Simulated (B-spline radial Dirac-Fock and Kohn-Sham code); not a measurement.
## The M4-N67N67 Auger spectrum of Lr

System: atomic lawrencium in the configuration [Rn] 5f14 7s1 7p2 (an excited configuration).

The run's input, task.json:

```json
{"items": [{
  "Z": 103,
  "q": 0,
  "cfg": [[1, 0, 2], [2, 0, 2], [2, 1, 6], [3, 0, 2], [3, 1, 6], [3, 2, 10], [4, 0, 2], [4, 1, 6], [4, 2, 10], [4, 3, 14], [5, 0, 2], [5, 1, 6], [5, 2, 10], [5, 3, 14], [6, 0, 2], [6, 1, 6], [7, 0, 1], [7, 1, 2]],
  "A": 266,
  "rrms": 5.9465,
  "do": ["binding", "quiet", "double"]
}]}
```

Launch: `python xray_run.py task.json out`

These are calculated numbers from a B-spline atomic structure program; the model is ΔSCF Dirac-Fock with Breit, self-energy and vacuum polarisation, finite nucleus, configuration average. The two-hole levels come from diagonalising the Coulomb interaction among the jj configurations; intensities are independent-particle Coulomb rates. Kinetic energies are from the vacuum level. Correlation and solid-state effects are left out. Open outer shells are spectators and are not coupled to the holes.

```csv
kinetic energy (eV),J,leading jj holes (weight),leading LS term (weight),intensity (%)
3750.7,0,N6N6 (0.97),¹S0 (0.61),0.8
3765.1,2,N6N6 (0.97),¹D2 (0.45),4.5
3771.0,4,N6N6 (1.00),³H4 (0.69),20.6
3781.0,1,N6N7 (1.00),³P1 (1.00),0.5
3783.1,6,N6N7 (0.98),¹I6 (0.94),50.9
3784.9,2,N6N7 (0.95),³P2 (0.58),0.8
3790.9,3,N6N7 (1.00),³F3 (1.00),2.6
3791.4,4,N6N7 (1.00),¹G4 (0.37),7.4
3793.6,5,N6N7 (1.00),³H5 (1.00),11.1
3795.1,0,N7N7 (0.97),³P0 (0.61),0.0
3805.9,2,N7N7 (0.98),¹D2 (0.53),0.4
3812.5,4,N7N7 (1.00),³F4 (0.60),0.2
3814.2,6,N7N7 (0.98),³H6 (0.94),0.1
```

The strongest line, by its leading LS label ¹I6, lies at 3783.1 eV. The mean weight of the leading component is 0.98 in jj and 0.72 in LS coupling, so jj labels describe these levels better.
